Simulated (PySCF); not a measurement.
One change at a time: excitation energies

Method used: TDDFT CAM-B3LYP/def2-SVPD, vertical, gas phase, core orbitals frozen in the response (PySCF 2.14.0, density-fitted response routines). Geometries: GFN2-xTB; one conformer of each isolated species. Triplets are in the Tamm–Dancoff approximation.

Parent: `C=C[C@H]1C[Si@@H](O)C1`, with lowest singlet excitation energy 6.73 eV, S1–T1 gap 2.26 eV, lowest triplet energy 4.47 eV, HOMO–LUMO gap 9.41 eV. Its spectrum: 184 nm (f 0.004); 173 nm (f 0.029); 171 nm (f 0.623); 169 nm (f 0.020); 168 nm (f 0.004).

(1) Order the derivatives by their lowest singlet excitation, lowest first, with the shift from the parent.
A. H2 added to a C-C multiple bond: `CC[C@H]1C[Si@H](O)C1`
B. C replaced by Si: `C=C[C@@H]1C[Si@@H](O)[SiH2]1`
C. H on C replaced by OH: `C=C[C@]1(O)C[Si@@H](O)C1`

(1) B (shift -1.46 eV), A (shift -0.02 eV), C (shift +0.15 eV).

```csv
change,SMILES,Δ S1 (eV),Δ S1−T1 (eV),Δ T1 (eV),Δ gap (eV)
H on C replaced by OH,C=C[C@]1(O)C[Si@@H](O)C1,+0.15,+0.14,+0.02,+0.29
H2 added to a C-C multiple bond,CC[C@H]1C[Si@H](O)C1,-0.02,-2.02,+2.00,+0.37
C replaced by Si,C=C[C@@H]1C[Si@@H](O)[SiH2]1,-1.46,-1.20,-0.25,-1.15
```

S1 falls most with C replaced by Si (-1.46 eV), and it rises most with H on C replaced by OH (+0.15 eV). S1 is simply the lowest singlet of each species and needn't be the same kind of state throughout.

Lowest levels of each derivative:
- `C=C[C@]1(O)C[Si@@H](O)C1`: 6.89 eV (f 0.025); 6.95 eV (f 0.111); 7.12 eV (f 0.012)
- `CC[C@H]1C[Si@H](O)C1`: 6.72 eV (f 0.006); 7.22 eV (f 0.010); 7.32 eV (f 0.030)
- `C=C[C@@H]1C[Si@@H](O)[SiH2]1`: 5.28 eV (f 0.016); 5.61 eV (f 0.008); 6.17 eV (f 0.111)

Cost: 4 timed runs behind this (TDDFT CAM-B3LYP/def2-SVPD; inputs of 17 to 19 atoms) needed 1.8 to 2.2 min of wall time each, on one thread of Arm Neoverse N1 or Intel Xeon at 2.5 GHz. The hosts were shared with other jobs.
